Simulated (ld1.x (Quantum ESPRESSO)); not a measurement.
sulfur TM semilocal: all-electron and pseudo phase curves

sulfur (S), norm-conserving Troullier–Martins (semilocal form), made with ld1.x (Quantum ESPRESSO) 7.5 (LDA (PZ), non-relativistic). Core [He], reference 2s2 2p6 3s1.5 3p4.5. Waves: 2s (bound): rc 0.45 bohr; 2p (bound): rc 0.60 bohr. Local part: the p channel. Core correction: a·sin(br)/r model core inside 0.40 bohr.

Occupied shells without a wave of their own: 3p, 3s. They enter only through the test configuration that unscreens the potential, and ld1.x also counts them in the model core charge.

The phase is arctan(r·u′/u) with u = r·R(r), unwrapped; energies in Ry, scanned from -17 to 5 Ry. A pole is an energy at which the radial function vanishes at the test radius. The pseudo phase is shifted by a multiple of π to meet the all-electron one at the reference energy, and phase errors are pseudo minus all-electron; the curves can meet again beyond the range given. Levels narrower than the energy grid can be missing from the lists of poles.

Task: For each channel, where are the poles, and over which energies does the pseudopotential scatter like the atom?

Result:

```tsv
channel	radius (bohr)	reference energy (Ry)	poles, all-electron	poles, pseudo	unbroken range about the reference energy with phases within 0.05 rad	phase error 1 Ry above the reference energy (rad)
s	0.65	-15.45	-5.01	-5.09	the whole range	-0.000
p	0.65	-11.55	-4.44	-4.25	the whole range	+0.000
```

A Bessel basis up to 400 Ry misses an occupied level by 0.02 Ry, so cutoffs and ghosts were not judged. ld1.x takes every shell without a wave as core, so the model core holds the 3p, 3s electrons as well and exchange and correlation see them twice. This cancels in the reference configuration, but the file is broken for other ones, and its errors say nothing about a proper core correction.

Phases in the s channel:

```csv
E (Ry),all-electron,pseudo
-17.00,-0.709,-0.709
-16.04,-0.898,-0.898
-15.08,-1.044,-1.044
-14.12,-1.156,-1.156
-13.16,-1.243,-1.243
-12.20,-1.312,-1.312
-11.24,-1.368,-1.368
-10.28,-1.413,-1.414
-9.32,-1.452,-1.453
-8.36,-1.485,-1.486
-7.40,-1.513,-1.514
-6.44,-1.538,-1.540
-5.48,-1.561,-1.562
-4.52,-1.581,-1.583
-3.56,-1.599,-1.601
-2.60,-1.616,-1.618
-1.64,-1.632,-1.634
-0.68,-1.646,-1.649
0.28,-1.660,-1.663
1.24,-1.674,-1.677
2.20,-1.687,-1.690
3.16,-1.699,-1.703
4.12,-1.711,-1.716
```

Timing: the calculation behind this took 1.3 s on one thread (processor not recorded).
